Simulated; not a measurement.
Consider the cleavage of the Ge–Ge bond: `F[CH2][GeH2][GeH3]` + `OC(F)(F)F` → `FC(F)(F)[O][GeH3]` + `F[CH2][GeH3]`.

Gas-phase electronic energies from the program, PBE0-D4/def2-TZVP geometries. CCSD(T)/CBS adds triple-zeta CCSD(T) − MP2 to the extrapolated MP2 energy (def2 sets, frozen cores). DFT in def2-TZVPP. B3LYP here is the variant with VWN-RPA as its local correlation; programs differ in this. For Ge outer-core shells are correlated without core-valence functions, which leaves a few kJ/mol of doubt a bond. Scalar relativity is left out up to krypton. One conformer a species, not always the lowest.

(1) Is it downhill or uphill in electronic energy at CCSD(T)/CBS, and by how much? (Best estimate.)

(2) What do these levels give: PBE0-D4, B3LYP-D4, B2PLYP, PBE, r2SCAN, PBE0, MP2/def2-TZVPP, CCSD/def2-TZVPP, HF/def2-QZVPP, MP2/def2-QZVPP, SCS-MP2/def2-QZVPP, CCSD/CBS(def2)? (Estimate.)

Largest T1 diagnostic among the species: 0.012.

## Answers

(1) The program gave: Nearly level: ΔE = +0.01 eV.

(2) The calculation gave: PBE0-D4 0.11, B3LYP-D4 -0.01, B2PLYP -0.04, PBE 0.12, r2SCAN 0.02, PBE0 0.10, MP2/def2-TZVPP -0.02, CCSD/def2-TZVPP -0.02, HF/def2-QZVPP -0.22, MP2/def2-QZVPP -0.01, SCS-MP2/def2-QZVPP -0.09, CCSD/CBS(def2) 0.00 eV.

In def2-TZVPP, CCSD(T) changes the Hartree–Fock value by +0.18 eV (the triples alone add +0.01 eV) and MP2 changes it by +0.18 eV.

Wall times of runs on species here (6 to 11 atoms): PBE0-D4/def2-TZVPP single point (4 runs), 1.6 to 6 s each; PBE0-D4/def2-TZVP vibrational analysis (3 runs), 60 s to 3.1 min each. They ran on 2 to 4 threads of AMD EPYC 7R13 or Arm Neoverse V1 (where recorded). Some hosts were shared, and the program was a development build.
